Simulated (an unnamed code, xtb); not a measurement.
Pulling on the Bi1–H2 bond in BiBrH2 (SMILES [Br][BiH2]) (multiplicity 1 held, fragments rigid). Energies count from the point at 1.801 Å.
Geometry at that point (charge 0, multiplicity 1):
```xyz
4

Bi    -0.43377    -0.48630     0.40451
H     -1.89863    -0.15661    -0.59035
H     -0.03489    -1.88035    -0.66402
Br     1.08391     1.21142    -0.92343
```

```tsv
level	energy at R = 5.764 Å (eV)	cost
GFN2-xTB	3.684	-
R-HF/def2-SVP	6.266	-
U-HF/def2-SVP	1.666	-
R-MP2/def2-SVP	2.901	-
U-MP2/def2-SVP	2.279	-
R-SCS-MP2/def2-SVP	2.308	-
U-SCS-MP2/def2-SVP	2.373	-
R-CCSD/def2-SVP	2.774	-
U-CCSD/def2-SVP	2.417	-
R-CCSD(T)/def2-SVP	2.044	-
U-CCSD(T)/def2-SVP	2.430	-
R-CCSDT/def2-SVP	2.458	-
R-CCSDT(Q)/def2-SVP	2.431	-
CASSCF(2,2)/def2-SVP	2.255	-
SC-NEVPT2 on CASSCF(2,2)/def2-SVP	2.360	×1
FIC-NEVPT4(SD) on CASSCF(2,2)/def2-SVP	2.433	×1
FIC-MRCISD on CASSCF(2,2)/def2-SVP	2.436	-
FIC-MRCISD+Q on CASSCF(2,2)/def2-SVP	2.449	×1
```

The rows run from 1.666 (U-HF/def2-SVP) to 6.266 eV (R-HF/def2-SVP). In def2-SVP the value moves U-HF 1.666, U-MP2 2.279, U-CCSD 2.417, U-CCSD(T) 2.430, a shift of 0.764 from U-HF to U-CCSD(T). With the bond this far pulled, R-CCSD (2.774 eV) ends too high and R-CCSD(T) (2.044 eV) falls too low, against 2.430 eV from U-CCSD(T) and 2.449 eV from FIC-MRCISD+Q: both are failures of these methods on a closed-shell reference, not the bond's true energy.

Restricted levels (R-, RO-) in cc, def2 and unpolarised 6-31G sets keep to the state of the molecule at rest. Unrestricted levels (U-) break spin symmetry where that is lower. Active spaces are followed from a long bond inwards. Curves can end on different states.

Cores are frozen in the correlated methods. Filled d and f shells under p-block atoms count as core.

Doubts at one or more of the structures used: a restricted determinant that unrestricted orbitals would lower (R-HF/def2-SVP, R-MP2/def2-SVP, R-SCS-MP2/def2-SVP, R-CCSD/def2-SVP, R-CCSD(T)/def2-SVP, R-CCSDT/def2-SVP, R-CCSDT(Q)/def2-SVP); a spin-contaminated determinant (U-HF/def2-SVP, U-MP2/def2-SVP, U-SCS-MP2/def2-SVP, U-CCSD/def2-SVP, U-CCSD(T)/def2-SVP); other coupled-cluster roots lie near (R-CCSD/def2-SVP, R-CCSD(T)/def2-SVP, R-CCSDT/def2-SVP, R-CCSDT(Q)/def2-SVP); T1 above 0.05 (R-CCSD/def2-SVP, R-CCSD(T)/def2-SVP, R-CCSDT/def2-SVP, R-CCSDT(Q)/def2-SVP).

Run with the unnamed code; xtb for the GFN methods. Values without a source in brackets are computed. In def2 rows elements past Kr take small-core potentials, without spin–orbit coupling. The GFN methods have no spin term and hold the electronic entropy of 300 K.

Costs are rough ratios of core time to FIC-NEVPT4(SD) on CASSCF(2,2)/def2-SVP (about 7 s over the structures, on one shared machine); a dash marks a level with no comparable run of its own.
